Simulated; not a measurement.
Reactions of AlH4NSe (`[NH2][AlH][SeH]`).

Calculated with an electronic-structure code (gas phase, PBE0-D4/def2-TZVP geometries, no zero-point term in ΔE). CBS: MP2 limit from def2 TZ/QZ plus the TZ coupled-cluster correction, frozen cores. This one scheme is used for every species. For Se outer-core shells are correlated without core-valence functions, which leaves a few kJ/mol of doubt a bond. Scalar relativity is left out up to krypton. Each species was taken in one conformer, which may not be the lowest.

Task: Order these by ΔE at CCSD(T)/CBS, lowest first. (An estimate is asked.)
A. `[NH2][AlH][SeH]` + CH₃OH → `C[O][AlH][SeH]` + NH₃
B. `[NH2][AlH][SeH]` + `CBO` → `CB(O)[SeH]` + `[NH2][AlH2]`
C. `[NH2][AlH][SeH]` + `C=CCCCl` → `Cl[CH2][AlH][SeH]` + `C=CCN`
D. `[NH2][AlH][SeH]` + `C[SiH3]` → `[NH2][AlH][CH2][SiH3]` + H₂Se
E. `[NH2][AlH][SeH]` + `CO[SiH2][AlH2]` → `[AlH2][AlH][SeH]` + `CO[SiH2]N`
F. `[NH2][AlH][SeH]` + `N[SiH3]` → `[SiH3][NH][AlH][SeH]` + NH₃
G. `[NH2][AlH][SeH]` + H₂ → `[AlH2][SeH]` + NH₃

Result: A (-0.44 eV), F (-0.15 eV), E (+0.13 eV), B (+0.62 eV), G (+0.77 eV), D (+1.16 eV), C (+1.54 eV).

Largest T1 diagnostic: 0.012, for `CBO`.

Wall times of runs on species here: PBE0-D4/def2-TZVP vibrational analysis (16 runs), 0.15 s to 3.5 min each. They ran on 2 to 4 threads of various AMD EPYC and Arm Neoverse processors (where recorded). Some shared hosts; development build.
